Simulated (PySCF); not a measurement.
Isomers of C3H11NSi2, mass 117.043 u with the commonest isotopes. Computed with PBE0-D3(BJ)/def2-SVP geometry optimisation, gas phase (PySCF). One conformer each, none proved a minimum here; rigid rotors.

Question: Order these by rotational constant A, smallest first.
A. `[CH3:1][NH:2][SiH2:3]/[CH:4]=[CH:5]/[SiH3:6]` with C1–N2–Si3–C4 160°, N2–Si3–C4–C5 124°
B. `[NH2:1][CH2:2][SiH:3]1[CH2:4][SiH2:5][CH2:6]1` with H–N1–C2–Si3 170° and -72°, N1–C2–Si3–C4 -54°, C2–Si3–C4–Si5 105°, Si3–C4–Si5–C6 8°, C4–Si5–C6–Si3 -8°, C2–Si3–C6–Si5 -104°
C. `[CH3:1][Si@@H:2]1[CH2:3][CH2:4][SiH2:5][NH:6]1` with C1–Si2–C3–C4 -149°, Si2–C3–C4–Si5 36°, C3–C4–Si5–N6 -27°, C4–Si5–N6–Si2 7°
D. `[CH2:1]=[CH:2][CH2:3][N:4]([SiH3:5])[SiH3:6]` with C1–C2–C3–N4 122°, C2–C3–N4–Si5 -67°

Answer: D (2954 MHz), B (3409 MHz), C (4057 MHz), A (8951 MHz).

Question: Order these by dipole moment, smallest first.
A. `[CH2:1]=[CH:2][CH2:3][N:4]([SiH3:5])[SiH3:6]` with C1–C2–C3–N4 122°, C2–C3–N4–Si5 -67°
B. `[NH2:1][CH2:2][SiH:3]1[CH2:4][SiH2:5][CH2:6]1` with H–N1–C2–Si3 170° and -72°, N1–C2–Si3–C4 -54°, C2–Si3–C4–Si5 105°, Si3–C4–Si5–C6 8°, C4–Si5–C6–Si3 -8°, C2–Si3–C6–Si5 -104°
C. `[CH3:1][NH:2][SiH2:3]/[CH:4]=[CH:5]/[SiH3:6]` with C1–N2–Si3–C4 160°, N2–Si3–C4–C5 124°

Answer: A (0.78 D), C (1.28 D), B (1.86 D).

Question: Order these by rotational constant C, largest first.
A. `[NH2:1][CH2:2][SiH:3]1[CH2:4][SiH2:5][CH2:6]1` with H–N1–C2–Si3 170° and -72°, N1–C2–Si3–C4 -54°, C2–Si3–C4–Si5 105°, Si3–C4–Si5–C6 8°, C4–Si5–C6–Si3 -8°, C2–Si3–C6–Si5 -104°
B. `[CH3:1][NH:2][SiH2:3]/[CH:4]=[CH:5]/[SiH3:6]` with C1–N2–Si3–C4 160°, N2–Si3–C4–C5 124°
C. `[CH3:1][Si@@H:2]1[CH2:3][CH2:4][SiH2:5][NH:6]1` with C1–Si2–C3–C4 -149°, Si2–C3–C4–Si5 36°, C3–C4–Si5–N6 -27°, C4–Si5–N6–Si2 7°
D. `[NH2:1][Si@@H:2]([SiH3:3])[CH:4]1[CH2:5][CH2:6]1` with H–N1–Si2–Si3 27° and 166°, N1–Si2–C4–C5 -47°
E. `[CH2:1]=[CH:2][CH2:3][N:4]([SiH3:5])[SiH3:6]` with C1–C2–C3–N4 122°, C2–C3–N4–Si5 -67°

Answer: A (1582 MHz), C (1347 MHz), D (1185 MHz), E (1101 MHz), B (658.1 MHz).

```json
{"SMILES": "NC[SiH]1C[SiH2]C1", "point group": "–", "Ia (u·Å²)": "148.25", "Ib (u·Å²)": "298.45", "Ic (u·Å²)": "319.40", "κ": "-0.88", "μa (D)": "1.71", "μb (D)": "0.26", "μc (D)": "0.66"}
{"SMILES": "C=CCN([SiH3])[SiH3]", "point group": "C1", "Ia (u·Å²)": "171.10", "Ib (u·Å²)": "332.15", "Ic (u·Å²)": "458.82", "κ": "-0.55", "μa (D)": "0.63", "μb (D)": "0.40", "μc (D)": "0.22"}
{"SMILES": "CN[SiH2]/C=C/[SiH3]", "point group": "C1", "Ia (u·Å²)": "56.46", "Ib (u·Å²)": "740.14", "Ic (u·Å²)": "767.89", "κ": "-0.99", "μa (D)": "0.85", "μb (D)": "0.85", "μc (D)": "0.46"}
{"SMILES": "N[Si@@H]([SiH3])C1CC1", "point group": "C1", "Ia (u·Å²)": "148.15", "Ib (u·Å²)": "356.65", "Ic (u·Å²)": "426.51", "κ": "-0.79", "μa (D)": "0.72", "μb (D)": "1.12", "μc (D)": "0.19"}
{"SMILES": "C[Si@@H]1CC[SiH2]N1", "point group": "C1", "Ia (u·Å²)": "124.57", "Ib (u·Å²)": "297.57", "Ic (u·Å²)": "375.17", "κ": "-0.74", "μa (D)": "0.73", "μb (D)": "0.10", "μc (D)": "0.32"}
```

Timing: 5 timed runs behind this (PBE0-D3(BJ)/def2-SVP geometry optimisation; inputs of 17 atoms) needed 45 s to 3 min of wall time each (median 2.3 min), on one thread of Arm Neoverse N1 or Arm Neoverse V1 (where recorded). Some hosts were shared with other jobs.
